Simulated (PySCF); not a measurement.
Ranking problems on computed properties.

All species are isolated and taken at one optimised geometry, non-relativistic unless stated. Electronic properties by PySCF.

The conformers computed, where there is a choice (atom-mapped SMILES and torsion angles):
- `[CH3:1][P+:2]([CH3:3])([AlH3-:4])[CH:5]1[CH2:6][CH2:7]1`: C1–P2–C5–C6 160°
- `[SiH3:1]/[CH:2]=[CH:3]\[SiH2:4][Cl:5]`: C2–C3–Si4–Cl5 -52°
- `[SiH3:1]/[CH:2]=[CH:3]/[SiH2:4][Cl:5]`: C2–C3–Si4–Cl5 -2°
- `[CH3:1][N:2]([CH3:3])[BH:4][N:5]([CH3:6])[CH3:7]`: C1–N2–B4–N5 165°, N2–B4–N5–C6 -17°
- `[CH3:1][Si@H:2]([NH2:3])[O:4][SiH3:5]`: C1–Si2–O4–Si5 124°, H–N3–Si2–C1 -42°, H–N3–Si2–C1 162°
- `[CH3:1][O:2][Si@H:3]([NH2:4])[SiH3:5]`: C1–O2–Si3–N4 -61°, H–N4–Si3–O2 89°, H–N4–Si3–O2 -67°
- `[CH3:1][C:2](=[O:3])[O:4][CH2:5][CH2:6][B:7]([F:8])[F:9]`: C1–C2–O4–C5 178°, C2–O4–C5–C6 -78°, O4–C5–C6–B7 -173°, C5–C6–B7–F8 -178°
- `[CH3:1][NH:2][SiH2:3][O:4][SiH3:5]`: C1–N2–Si3–O4 -80°, N2–Si3–O4–Si5 47°
- `[CH3:1][O:2][SiH2:3][NH:4][SiH3:5]`: C1–O2–Si3–N4 179°, O2–Si3–N4–Si5 84°

(1) Rank by smallest rotational constant, highest first (PBE0-D3(BJ)/def2-SVP).
A. `[SiH3]/C=C\[SiH2]Cl`
B. `[SiH3]/C=C/[SiH2]Cl`
C. `C[P+](C)([AlH3-])C1CC1`
D. `CN(C)BN(C)C`
E. `[SiH3]/C=C(/[SiH3])Cl`

(2) Rank by vertical ionisation energy, lowest first (ΔSCF wB97X-D/def2-SVPD at PBE0-D3(BJ)/def2-SVP geometries).
A. `CN[SiH2]O[SiH3]`
B. `CC(=O)OCCB(F)F`
C. `CO[SiH2]N[SiH3]`
D. `C[Si@H](N)O[SiH3]`
E. `N(C)(BN(C)C)C`
F. `CO[Si@H](N)[SiH3]`

(3) Rank by electronic spatial extent ⟨r²⟩ about the centre of nuclear charge, lowest first (wB97X-D/def2-SVPD at PBE0-D3(BJ)/def2-SVP geometries).
A. `CO[Si@H](N)[SiH3]`
B. `CO[SiH2]N[SiH3]`
C. `O(C(C)=O)CCB(F)F`
D. `CN(C)BN(C)C`
E. `C[Si@H](N)O[SiH3]`

(4) Give the two extremes of that set in Å².

(5) Rank by lowest singlet excitation, lowest first (TDDFT wB97X-D/def2-SVPD at PBE0-D3(BJ)/def2-SVP geometries).
A. `O([SiH2]N[SiH3])C`
B. `N(C)(BN(C)C)C`
C. `CO[Si@H](N)[SiH3]`
D. `C[Si@H](N)O[SiH3]`
E. `CN[SiH2]O[SiH3]`

(6) Rank by lowest triplet excitation (Tamm–Dancoff), highest first (TDA wB97X-D/def2-SVPD at PBE0-D3(BJ)/def2-SVP geometries).
A. `O(C)[SiH2]N[SiH3]`
B. `O([SiH3])[SiH2]NC`
C. `CN(C)BN(C)C`
D. `CO[Si@H](N)[SiH3]`
E. `C[Si@H](N)O[SiH3]`

(7) Give the two extremes of that set in kJ/mol.

(8) Rank by HOMO–LUMO gap, highest first (wB97X-D/def2-SVPD at PBE0-D3(BJ)/def2-SVP geometries).
A. `CO[SiH2]N[SiH3]`
B. `CO[Si@H](N)[SiH3]`
C. `CN(C)BN(C)C`
D. `CN[SiH2]O[SiH3]`

(9) Give the two extremes of that set in kcal/mol.

Answers

(1) D (1.237 GHz), A (1.181 GHz), C (1.114 GHz), E (1.031 GHz), B (0.804 GHz).

(2) E (7.77 eV), A (9.28 eV), F (9.65 eV), C (9.90 eV), D (10.00 eV), B (10.56 eV).

(3) E (866 bohr²), A (902 bohr²), B (1020 bohr²), D (1038 bohr²), C (1734 bohr²).

(4) `C[Si@H](N)O[SiH3]`: 243 Å²; `CC(=O)OCCB(F)F`: 486 Å².

(5) B (5.88 eV), E (6.46 eV), C (6.63 eV), A (6.78 eV), D (6.94 eV).

(6) E (6.67 eV), A (6.48 eV), B (6.25 eV), D (6.15 eV), C (5.45 eV).

(7) `CN(C)BN(C)C`: 526 kJ/mol; `C[Si@H](N)O[SiH3]`: 643 kJ/mol.

(8) A (11.48 eV), B (11.19 eV), D (10.85 eV), C (9.81 eV).

(9) `CN(C)BN(C)C`: 226 kcal/mol; `CO[SiH2]N[SiH3]`: 265 kcal/mol.

Wall-clock times: PBE0-D3(BJ)/def2-SVP geometry optimisation (5 runs, 12 to 21 atoms), 25 s to 3.9 min each; TDDFT wB97X-D/def2-SVPD (6 runs, 14 to 20 atoms), 47 s to 6.6 min each. They ran on one thread of various Arm Neoverse processors. The times give a sense of scale, and aren't a controlled comparison. The hosts were shared, so the times are rough.
